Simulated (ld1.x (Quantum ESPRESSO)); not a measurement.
## Plane-wave convergence, PAW potential for chromium

* Element: chromium
* Generator: ld1.x (Quantum ESPRESSO) 7.5
* Type: PAW
* Functional: BP86
* Relativity: scalar-relativistic
* Frozen core: [Ne]
* Valence charge: 14
* Reference configuration: 3s2 3p6 3d4.5 4s0 4p0 (charge +1.5)
* Partial waves: 3s (bound): rcut 1.30, rcutus 1.35 bohr; 4s (bound, empty): rcut 1.30, rcutus 1.35 bohr; 3p (bound): rcut 1.35, rcutus 1.85 bohr; 4p (bound, empty): rcut 1.35, rcutus 1.85 bohr; 3d (bound): rcut 0.95, rcutus 1.05 bohr; 3d channel at 4.2 Ry: rcut 0.95, rcutus 1.05 bohr
* Local potential: all-electron potential smoothed inside 1.35 bohr (lloc = -2)
* Core correction: a·sin(br)/r model core, default radius (ld1.x builds one for every PAW set, though the input has nlcc=.false.)
* Augmentation charge: BESSEL, radius 0.75 bohr

The pseudo-atom Hamiltonian at the reference potential is diagonalised in spherical Bessel functions j_l(qr) that vanish at 20 bohr, with q² up to the cutoff. All-electron valence levels (Ry): 3s -6.4391, 4s -1.0308, 3p -4.3392, 4p -0.6865, 3d -1.1752.

Q: How do the lowest levels (Ry) of each channel move with the cutoff, and are there ghosts?

A:

```
cutoff (Ry)     s #1     s #2     s #3     p #1     p #2     d #1     d #2     f #1     f #2  Σ f·Δε (mRy)
          8  -5.9105  -0.9261  -0.3411  -4.0696  -0.5612  -0.4387  -0.2004  -0.1595  -0.0545        5989.9
         21  -6.4209  -1.0148  -0.3617  -4.3366  -0.6154  -0.5667  -0.2391  -0.1596  -0.0546        2791.0
         40  -6.4387  -1.0296  -0.3652  -4.3391  -0.6849  -0.8830  -0.2875  -0.1596  -0.0546        1316.8
         70  -6.4391  -1.0307  -0.3655  -4.3392  -0.6864  -1.1539  -0.3099  -0.1596  -0.0546          96.7
        110  -6.4391  -1.0308  -0.3655  -4.3392  -0.6865  -1.1746  -0.3115  -0.1596  -0.0546           3.4
        200  -6.4391  -1.0308  -0.3655  -4.3392  -0.6865  -1.1752  -0.3115  -0.1596  -0.0546           0.3
        400  -6.4391  -1.0308  -0.3655  -4.3392  -0.6865  -1.1753  -0.3115  -0.1596  -0.0546           0.0
```

Result: no extra level below or beside the all-electron valence levels (s, p, d, f tested); 10 mRy is reached at 90 Ry and 1 mRy at 160 Ry.

The run behind this took 2.9 s of wall time on one thread (processor not recorded).
